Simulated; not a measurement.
Reactions of CH7NSiZn, SMILES `C[N]([SiH3])[ZnH]`.

Computed with an electronic-structure code on PBE0-D4/def2-TZVP structures; ΔE is electronic, products minus reactants. CCSD(T)/CBS is the MP2 limit (def2-TZVPP, def2-QZVPP) plus CCSD(T) − MP2 in def2-TZVPP, frozen cores. This one scheme is used for every species. Double bonds are as drawn, so ΔE can hold a change between cis and trans. Functionals use def2-TZVPP. def2 core potentials past Kr. For Ge, Sb, Sc outer-core shells are correlated without core-valence functions, which leaves a few kJ/mol of doubt a bond. Scalar relativity is left out up to krypton. Each species was taken in one conformer, which may not be the lowest.

| reaction | B2PLYP (kJ/mol) | HF/CBS(def2) (kJ/mol) | PBE0-D4 (kJ/mol) | r2SCAN-D4 (kJ/mol) |
| --- | --- | --- | --- | --- |
| `C[N]([SiH3])[ZnH]` + `[CH3][SbH][OH]` → `[OH][SbH][CH2][SiH3]` + `C[NH][ZnH]` | 58 | 68 | 52 | 56 |
| `C[N]([SiH3])[ZnH]` + `[OH][Sc]([F])[O][SiH3]` → `[F][Sc]([O][SiH3])[O][SiH3]` + `C[NH][ZnH]` | -52 | -66 | -44 | -47 |
| `C[N]([SiH3])[ZnH]` + `B[N](C)[GeH3]` → `C[N]([SiH3])[GeH3]` + `B[N](C)[ZnH]` | 2 | 0 | 0 | 1 |
| `C[N]([SiH3])[ZnH]` + `B/C=C/O` → `B/C=C/O[SiH3]` + `C[NH][ZnH]` | -14 | -22 | -4 | -6 |
| `C[N]([SiH3])[ZnH]` + `FCCO[SiH3]` → `[SiH3]O[CH2][ZnH]` + `CN([SiH3])CF` | 66 | 78 | 62 | 66 |
| `C[N]([SiH3])[ZnH]` + `NC[SiH3]` → `N[CH]([SiH3])[ZnH]` + `CN[SiH3]` | 61 | 71 | 54 | 57 |
| `C[N]([SiH3])[ZnH]` + `CCC(C)=O` → `CC[C](=O)[ZnH]` + `CN(C)[SiH3]` | 113 | 120 | 109 | 116 |
| `C[N]([SiH3])[ZnH]` → `C[SiH2][Zn][NH2]` | -47 | -30 | -56 | -52 |
| `C[N]([SiH3])[ZnH]` + `[NH2][GeH3]` → `[SiH3][NH][GeH3]` + `C[NH][ZnH]` | 6 | 2 | 8 | 9 |
| `C[N]([SiH3])[ZnH]` + `C[SiH2]O` → `C[SiH2][O][ZnH]` + `CN[SiH3]` | -49 | -67 | -43 | -45 |

(1) Give the CCSD(T)/CBS values in the same order. (Estimate.)

Largest T1 diagnostic: 0.016, for `CC[C](=O)[ZnH]`.

Answers

(1) Computed: 56, -49, 2, -9, 69, 61, 117, -50, 8, -46 kJ/mol.

Wall-clock times of runs on species here (7 to 13 atoms): PBE0-D4/def2-TZVPP single point (25 runs), 1.4 to 20 s each on 2 to 4 threads, plus one NVIDIA H100 GPU for one of the runs; PBE0-D4/def2-TZVP vibrational analysis (19 runs), 38 s to 9.5 min each on 2 to 4 threads, plus one NVIDIA H100 GPU for 3 of the runs. They ran on various AMD EPYC, Arm Neoverse and Intel Xeon processors (where recorded). Some hosts and some GPUs were shared with other jobs. The program was a development build.
